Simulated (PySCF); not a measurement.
Two species compared at the same levels of theory.

First species: C7H6.
InChI=1S/C7H6/c1-2-3-4-7-5-6-7/h1,7H,5-6H2

Second species: CoCp(AsH3)2, C5H11As2Co (singlet state).
SMILES: `[AsH3]->[Co+]1234(<-[AsH3])<-[cH]5[cH]->1[cH]->2[cH-]->3[cH]->45`

Levels: B3LYP/def2-SVPD for HOMO energy, LUMO energy, HOMO–LUMO gap and static isotropic polarisability; TDDFT B3LYP/def2-SVPD for lowest singlet excitation. Geometries: PBE0-D3(BJ)/def2-SVP. Each species is one conformer at its optimised geometry, gas phase, non-relativistic unless stated. Electronic properties by PySCF.

**Question.** Which has the higher HOMO–LUMO gap?

**Answer.** The first: 5.78 eV against 3.40 eV, a difference of 2.38 eV.

**Question.** Which of the two has the higher static isotropic polarisability, and by how much?

**Answer.** The second: 151.6 au against 91.1 au, a difference of 60.5 au.

**Question.** Which of the two has the higher LUMO energy, and by how much?

**Answer.** The first: -0.84 eV against -1.01 eV, a difference of 0.17 eV.

**Question.** Which of the two has the higher S1 energy, and by how much?

**Answer.** The first: 4.38 eV against 1.40 eV, a difference of 2.98 eV.

**Question.** Which has the higher HOMO energy?

**Answer.** The second: -4.41 eV against -6.62 eV, a difference of 2.21 eV.

On the first: The principal polarisabilities are 57.7, 58.9 and 156.7 au; their mean is the isotropic value. No computed singlet falls in the visible range (750 to 380 nm, 1.65 to 3.26 eV); S1 lies 1.12 eV above its blue end.

On the second: In wavenumbers S1 is 11300 cm⁻¹ (1 eV = 8065.54 cm⁻¹). 3 of the 15 computed singlets lie in the visible range (750 to 380 nm, 1.65 to 3.26 eV), with an oscillator strength of 0.004 in sum. Relativistic effects, spin–orbit coupling among them, are left out although an element past zinc is present.

Run times: of two timed runs behind this (TDDFT B3LYP/def2-SVPD; inputs of 13 to 19 atoms), the shorter took 34 s of wall time and the longer 76 s, on 1 to 2 threads of AMD EPYC 9R45 (where recorded). Some hosts were shared, so the times are rough.
